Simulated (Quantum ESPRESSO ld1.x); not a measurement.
All-electron atom: Fr51+ in [Ar] 3d10 4s1.5 4p6 5p0.5 (fractional occupations, a model configuration). All-electron calculation, scalar-relativistic Kohn-Sham, LDA (Slater exchange, VWN5 correlation), spin-polarised, spherical densities, point nucleus; open shells are filled with parallel spins first. Program: ld1.x of Quantum ESPRESSO 7.5.

Radial electron density D(r) = 4 pi r^2 rho(r):

r (bohr),D(r) (e/bohr),spin D(r)
0.001811,36.05,0.0831
0.002058,42.05,0.0959
0.002339,48.74,0.110
0.002638,55.65,0.124
0.002998,63.62,0.139
0.003407,72.10,0.154
0.003872,80.93,0.168
0.004401,89.84,0.180
0.005002,98.52,0.190
0.005685,106.6,0.195
0.006461,113.5,0.194
0.007285,118.6,0.188
0.00828,122.3,0.175
0.009411,123.7,0.155
0.0107,122.9,0.132
0.01216,120.2,0.108
0.01382,116.4,0.0908
0.0157,112.5,0.0881
0.01785,110.1,0.109
0.02012,110.4,0.157
0.02287,114.6,0.240
0.02599,123.2,0.350
0.02954,135.2,0.468
0.03358,148.6,0.563
0.03816,160.0,0.597
0.04337,165.7,0.540
0.0493,163.6,0.389
0.05558,154.5,0.201
0.06317,140.4,0.0386
0.0718,127.7,0.0296
0.0816,122.1,0.250
0.09274,126.4,0.662
0.1054,137.7,1.08
0.1198,147.6,1.24
0.1362,146.9,0.978
0.1535,132.3,0.462
0.1745,105.2,0.0360
0.1983,76.04,0.211
0.2254,54.81,1.09
0.2562,44.77,2.19
0.2912,41.16,2.76
0.3309,36.71,2.47
0.3761,28.19,1.73
0.424,18.46,1.30
0.482,9.875,1.35
0.5478,4.764,1.54
0.6226,2.293,1.38
0.7076,1.085,0.901
0.8042,0.4385,0.413
0.914,0.1329,0.131
1.039,0.02786,0.0277
1.171,0.004384,0.00438
1.331,0.0003850,0.000385

D(r) has 3 maxima, at r = 0.00956, 0.0448, 0.127 bohr, and minima at 0.0187, 0.0823 bohr, inside which lie 1.85, 10.82 electrons.

The run behind this took 1.2 s of wall time on one thread (processor not recorded).
